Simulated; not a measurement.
Values are calculated unless marked as measured or tabulated.
Question: All-electron atom: Hs2+ in [Rn] 5f14 6d5 7s1. Code: a radial shooting solver on a logarithmic mesh with Libxc functionals. Model: scalar-relativistic Kohn-Sham, BLYP, spin-polarised, spherical densities, finite nucleus; open shells are filled with parallel spins first (spin-orbit coupling, left out, can overturn this in heavy ions); Fermi nuclear charge, rms radius 5.97 fm (estimated from 0.836 A^(1/3) + 0.57 fm). Some entries of the table are withheld. Estimate them.

orbital  occ.  eigenvalue (eV)  <1/r> (bohr^-1)  <r^2> (bohr^2)
1s up       1        -174156.3            170.6       0.0001598
1s down     1        -174156.2            170.6       0.0001598
2s up       1        -34838.85            40.31        0.002334
2s down     1        -34838.69            40.31        0.002334
2p up       3        -26849.90            29.84        0.002340
2p down     3        -26849.76            29.84        0.002340
3s up       1        -9249.218            14.50         0.01511
3s down     1        -9249.159            14.50         0.01511
3p up       3        -7105.194            11.65         0.01764
3p down     3        -7105.133            11.65         0.01764
3d up       5        -5698.616            10.56         0.01498
3d down     5        -5698.508            10.56         0.01498
4s up       1        -2594.198            6.352         0.06771
4s down     1        -2594.066            6.352         0.06771
4p up       3        -1899.238            5.268         0.08397
4p down     3        -1899.118            5.268         0.08397
4d up       5        -1363.496            4.727         0.09056
4d down     5        -1363.353            4.727         0.09055
4f up       7        -850.7612            4.376         0.08288
4f down     7        -850.6251            4.376         0.08287
5s up       1        -657.0219            2.991          0.2655
5s down     1        -656.7101            2.991          0.2656
5p up       3        -428.3987            2.478          0.3519
5p down     3        -428.1203            2.478          0.3519
5d up       5        -237.1710            2.104          0.4598
5d down     5        -236.8873            2.105          0.4592
6s up       1        -124.0815            1.316           1.176
6s down     1        -122.8347            1.326           1.162
6p up       3         -66.9001            1.008           1.873
6p down     3         -64.6055            1.021           1.840
5f up       7              (1)            1.625             (2)
5f down     7              (3)            1.633             (4)
7s up       1         -24.6778              (5)           6.776
6d up       5         -23.9686           0.6746           4.062
7s down     0         -22.1175              (6)           7.223
6d down     0         -20.9570           0.6704           4.224

Answer: 
(1) 5f up eigenvalue (eV): -62.0439
(2) 5f up <r^2> (bohr^2): 0.7596
(3) 5f down eigenvalue (eV): -61.4226
(4) 5f down <r^2> (bohr^2): 0.7466
(5) 7s up <1/r> (bohr^-1): 0.5133
(6) 7s down <1/r> (bohr^-1): 0.4957

Run time: the calculation behind this took 0.45 s on one thread (processor not recorded).
